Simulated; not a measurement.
CH8BNSi can be A, `BN[SiH2]C`, or B, `BN(C)[SiH3]`.

Calculated with an electronic-structure code (gas phase, PBE0-D4/def2-TZVP geometries, no zero-point term in ΔE). CCSD(T)/CBS is the MP2 limit (def2-TZVPP, def2-QZVPP) plus CCSD(T) − MP2 in def2-TZVPP, frozen cores. This one scheme is used for every species. Functionals use def2-TZVPP. B3LYP here is the variant with VWN-RPA as its local correlation; programs differ in this. One conformer a species, not always the lowest.

Question: Which is lower in electronic energy at CCSD(T)/CBS, and by how much? (Estimate.)

Answer: the program gave: A, by 80.0 kJ/mol.

Question: Give E(B) − E(A) in kJ/mol with B3LYP, CCSD(T)/def2-SVP, HF/def2-TZVPP, MP2/def2-TZVPP, CCSD(T)/def2-TZVPP, CCSD/def2-TZVPP, PBE-D4. (An estimate is asked.)

Answer: Computed: B3LYP 80.2, CCSD(T)/def2-SVP 62.6, HF/def2-TZVPP 79.8, MP2/def2-TZVPP 80.1, CCSD(T)/def2-TZVPP 77.3, CCSD/def2-TZVPP 78.3, PBE-D4 78.0. None reverses the order clearly.

Question: Does the order hold for the free energy at 298.15 K (harmonic terms from PBE0-D4)? (Best estimate.)

Answer: The calculation gave: Yes: G(B) − G(A) = +80.1 kJ/mol, for one conformer each. Modes under 60 cm⁻¹, often nearly free rotors, make the harmonic entropy too high.

Largest T1 diagnostic: 0.012.

At CCSD(T), def2-SVP lies −17.4 kJ/mol from the extrapolated value and def2-TZVPP −2.7 kJ/mol. Leaving LDA and LC-ωPBE aside and taking each functional with its dispersion term where it has one, the values, not all of them listed here, spread over 10.0 kJ/mol, from BLYP-D4 to B97M-V. LDA lies −5.7 kJ/mol from PBE without D4.

Wall times of runs on species here (12 atoms): BLYP-D4/def2-TZVPP single point (2 runs), 3.6 to 3.9 s each on 2 threads; PBE0-D4/def2-TZVPP single point (2 runs), 4.9 to 5 s each on 2 threads; MP2/def2-QZVPP single point, 41 s on 2 threads; CCSD(T)/def2-TZVPP single point (2 runs), 3.9 s to 11 min each on 2 threads, plus one NVIDIA H100 GPU for one of the runs. The processor wasn't recorded. Some GPUs were shared, and the program was a development build.
